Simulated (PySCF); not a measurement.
All values below come from CAM-B3LYP-D3(BJ)/def2-TZVP // B3LYP-D3(BJ)/def2-SVP run with PySCF. Gas-phase values, no solvent. One relaxed conformer stands for a flexible species; it need not be the lowest. Excitations are Tamm–Dancoff values on a coarser integration grid. The basis has no diffuse functions, so Rydberg states are missing or too high.

Reference species (SMILES): `CO[SiH2]C[SiH2]C[SiH2]CC#N` (neutral, multiplicity 1).

The HOMO–LUMO gap is 10.47 eV, the S1–T1 gap (TDA) is 1.09 eV and the HOMO comes out as -9.60 eV. The S1 excitation (TDA) is 7.29 eV.

Changed species: `C([SiH2]OC)C#N` (n = 1; the reference has n = 3).

### Question
Predict the effect on the HOMO–LUMO gap, S1–T1 gap (TDA), HOMO and S1 excitation (TDA).

### Answer
the HOMO–LUMO gap goes up by 0.55 eV, to 11.02 eV; the S1–T1 gap (TDA) rises by 0.07 eV, to 1.16 eV; the HOMO decreases by 0.43 eV, to -10.03 eV; the S1 excitation (TDA) rises by 0.08 eV, to 7.37 eV.
